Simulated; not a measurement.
Values are calculated unless marked as measured or tabulated.
Species: Pd4+. Configuration: [Kr] 4d6 (the NIST ground configuration). Level of theory: scalar-relativistic Kohn-Sham, PW91, spin-polarised, spherical densities, finite nucleus; open shells are filled with parallel spins first (spin-orbit coupling, left out, can overturn this in heavy ions); Fermi nuclear charge, rms radius 4.5318 fm (a radial shooting solver on a logarithmic mesh with Libxc functionals).

Normalised radial functions P(r) = r R(r), r in bohr:

```
   r/bohr * 4p up, o 4p down, + 5s down (the largest magnitude, 1.14, reaches the edge; | marks zero, & curves that meet)
 0.002183                             &+
 0.002521                             &+
 0.002888                             &+
 0.003309                             &+
 0.003821                             &+
 0.004378                             &+
 0.005056                             & +
 0.005793                             & +
  0.00669                             & +
 0.007665                             |&+
 0.008781                             |&+
  0.01014                             |&+
  0.01162                             |&+
  0.01342                             | &+
  0.01537                             | &+
  0.01775                             | &+
  0.02034                             | +&
   0.0233                             | + &
  0.02691                             | + &
  0.03083                             |+   &
  0.03561                             |+    &
   0.0408                             +      &
  0.04712                            +|       &
  0.05398                           + |        &
  0.06185                          +  |        &
  0.07142                         +   |         &
  0.08183                         +   |        &
   0.0945                         +   |       &
   0.1083                         +   |     &
    0.125                          +  |  &
   0.1433                            +&
   0.1641                         &   +
   0.1895                     &       |  +
   0.2172                 &           |    +
   0.2508               &             |     +
   0.2873              &              |     +
   0.3318                &            |    +
   0.3802                    &        |  +
   0.4356                          *o +
    0.503                         +   |    &
   0.5763                      +      |            &
   0.6656                    +        |                   &
   0.7625                   +         |                        &
   0.8806                     +       |                          &
    1.009                         +   |                         &
    1.156                             | +                    &
    1.335                             |       +         &
    1.529                             |            &
    1.766                             |        &       +
    2.024                             |    &             +
    2.337                             |  &              +
    2.677                             |&              +
    3.068                             |&          +
    3.543                             &       +
    4.059                             &    +
    4.687                             & +
     5.37                             &+
    6.202                             &
    7.106                             &
```

4p up: eigenvalue -109.72 eV, 2 radial nodes at r = 0.143, 0.457 bohr, <r> = 1.01 bohr, 90 % of the charge inside 1.49 bohr. 4p down: eigenvalue -106.17 eV, 2 radial nodes at r = 0.143, 0.456 bohr, <r> = 1.01 bohr, 90 % of the charge inside 1.49 bohr. 5s down (empty): eigenvalue -41.025 eV, 4 radial nodes at r = 0.0400, 0.160, 0.436, 1.11 bohr, <r> = 2.27 bohr, 90 % of the charge inside 3.21 bohr.

The calculation behind this took 0.25 s (wall time) on one thread (processor not recorded).
